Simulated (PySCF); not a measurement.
What settings do to a single point of Gd(NC)3

The sound run of Gd(NC)3 (singlet in the valence; each metal's 4f electrons, 7 of them, lie in its core potential, out of spins and levels) uses PySCF 2.14.0, RKS BP86, Gd lcecp-1-SVP with ECP53, N def2-SVP, C def2-SVP; non-relativistic Hamiltonian with scalar-relativistic core potentials where named; density fitting; no spin-orbit coupling, grid (50, 194), threshold 1e-8 Eh and 55 cycles, at the relaxed geometry:

```xyz
7

Gd    0.0000    0.0000    0.0000
N     2.2314    0.0000    0.0000
C     3.4321    0.0000    0.0000
N    -1.1157    1.9324    0.0000
C    -1.7160    2.9723    0.0000
N    -1.1157   -1.9324    0.0000
C    -1.7161   -2.9723    0.0000
```

There Gd1 has a Mulliken charge of 1.23 e and the dipole about the centre of mass is 0.00 D. Each run below changes one thing and starts from free metal ions and neutral atoms unless it says otherwise; with 55 cycles, smearing, a level shift and second-order steps follow where DIIS fails, and their cycles count. Energy shifts count from the sound run. On f atoms grids over 110 angular points are at least (60, 302).

```json
{"change": "spin (2S) set to 8, limit 86 cycles", "outcome": "converged", "cycles": "38", "energy shift (eV)": "18.47", "largest force component (eV/Å)": "12.65", "charge on Gd1 (e)": "0.49", "dipole about the centre of mass (D)": "0.88"}
{"change": "start from a density of up to 30 smeared cycles (not counted)", "outcome": "converged", "cycles": "9", "energy shift (eV)": "0.0000", "largest force component (eV/Å)": "0.00", "charge on Gd1 (e)": "1.23", "dipole about the centre of mass (D)": "0.00"}
```

**Question.** One further run converged with energy shift (eV) 3.45, largest force component (eV/Å) 8.90, charge on Gd1 (e) 1.33, dipole about the centre of mass (D) 0.00. Which change was it?
A. grid (40, 110)
B. charge changed by +4, spin kept, limit 86 cycles
C. all coordinates × 1.12

**Answer.** C.

**Question.** And the other changes listed?

**Answer.** 
```json
{"change": "charge changed by +4, spin kept, limit 86 cycles", "outcome": "not converged", "cycles": "86", "energy shift (eV)": "–", "largest force component (eV/Å)": "–", "charge on Gd1 (e)": "–", "dipole about the centre of mass (D)": "–"}
{"change": "grid (40, 110)", "outcome": "converged", "cycles": "10", "energy shift (eV)": "-0.0281", "largest force component (eV/Å)": "0.14", "charge on Gd1 (e)": "1.23", "dipole about the centre of mass (D)": "0.01"}
```

Unsound on purpose, so not properties of the compound: spin (2S) set to 8, limit 86 cycles.

Forces carry noise of the integration grid, about 0.01 to 0.03 eV/Å.

A frequency check found unstable modes (1, the lowest at -30 cm⁻¹), so the relaxed geometry is a saddle point, or these are noise. An lcecp potential fixes the number of 4f electrons, so in runs with it no electron can move into or out of that shell.

Cost: 7 timed runs behind this (inputs of 7 atoms; 1 unconverged or failed) lasted 4.6 to 25 s of wall time each (median 18 s), on 2 threads of Intel Xeon Platinum 8581C (Emerald Rapids). The hosts were shared with other jobs, which can slow a run.
